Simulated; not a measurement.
These are the eigenvalues of the occupied orbitals of an atom or ion with whole-number occupations (eV). All-electron calculation, Dirac Kohn-Sham, PBE, spin-unpolarised, spherical densities, point nucleus. Program: a radial shooting solver on a logarithmic mesh with Libxc functionals.

orbital  eigenvalue
1s1/2     -150030.6
2s1/2     -29207.65
2p1/2     -28231.47
2p3/2     -21731.64
3s1/2     -7624.319
3p1/2     -7185.386
3p3/2     -5647.315
3d3/2     -4991.303
3d5/2     -4701.355
4s1/2     -2073.730
4p1/2     -1871.079
4p3/2     -1449.811
4d3/2     -1140.287
4d5/2     -1066.612
4f5/2     -658.7526
4f7/2     -638.0446
5s1/2     -502.8441
5p1/2     -418.6454
5p3/2     -307.6809
5d3/2     -187.0665
5d5/2     -170.8005
6s1/2      -93.8100
6p1/2      -68.3045
6p3/2      -50.6016
5f5/2      -37.6314
5f7/2      -35.1701

Which element is it, and in what charge state? The configuration may be excited. Open shells, if any, fill j = l - 1/2 first.

Answer. Z = 102, nobelium, charge +3: No3+ in [Rn] 5f13. The list shows which subshells hold electrons but not how many an open one holds; the 1s level, -5513.5 hartree, gives Z - s = 105.0 by -(Z - s)^2/2, which with screening and relativity narrows Z to a few neighbours, and the depths of the outer levels then fix element, charge and occupations together.

Cost: the run behind this needed 0.24 s (wall time) on one thread (processor not recorded).
